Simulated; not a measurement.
Values are calculated unless marked as measured or tabulated.
All-electron atom: Am XLVII in [Kr] 4d10 4f3 (the NIST ground configuration).

Level of theory: Dirac Kohn-Sham, PBE, spin-unpolarised, spherical densities, point nucleus; open shells fill j = l - 1/2 first (a radial shooting solver on a logarithmic mesh with Libxc functionals).

Energy parts (eV):
total: -793688.63
kinetic: 1001401.32
electron-nucleus: -1967044.22
Hartree: 183465.82
exchange-correlation: -11511.56

Orbitals (lengths in bohr, moments of r in powers of bohr; <r^-3> diverges for s and p1/2; r(max) is where P^2 peaks; r(90%) holds 90 % of the orbital's charge):
orbital,occ.,eigenvalue (eV),r(max),<r^-3>,r(90%)
1s1/2,2,-127403.2,0.007638,-,0.0241
2s1/2,2,-25755.00,0.04614,-,0.0852
2p1/2,2,-24923.12,0.03265,-,0.0736
2p3/2,4,-20423.16,0.04199,39740,0.0878
3s1/2,2,-8073.890,0.1302,-,0.206
3p1/2,2,-7701.930,0.1204,-,0.198
3p3/2,4,-6642.835,0.1386,10160,0.223
3d3/2,4,-6071.538,0.1063,1808,0.199
3d5/2,6,-5860.410,0.1111,1367,0.206
4s1/2,2,-3421.441,0.2822,-,0.412
4p1/2,2,-3253.737,0.2771,-,0.411
4p3/2,4,-2931.631,0.3082,3192,0.452
4d3/2,4,-2673.586,0.2923,559.0,0.446
4d5/2,6,-2610.759,0.3007,414.8,0.456
4f5/2,3,-2294.261,0.2448,112.5,0.426
4f7/2,0,-2275.267,0.2481,105.6,0.431

The highest occupied level is 4f5/2 at -2294.3 eV. For comparison, the ionisation energy in NIST's Atomic Spectra Database is 2320 eV (theoretical). In exact Kohn-Sham theory the highest level is minus the ionisation energy; the functional's error, spin-orbit coupling or QED terms that a run lacks, the filling of open shells and the uncertainty of a tabulated value can all part the two. Summed over all electrons, <r^2> = 2.618 bohr^2, which gives a Langevin (diamagnetic) susceptibility term of -2.07 x 10^-6 cm^3/mol.

Beside tabulated values, note that spin-unpolarised runs miss the spin-polarisation part of the exchange energy of open shells.

Timing: the run behind this took 0.12 s of wall time on one thread (processor not recorded).
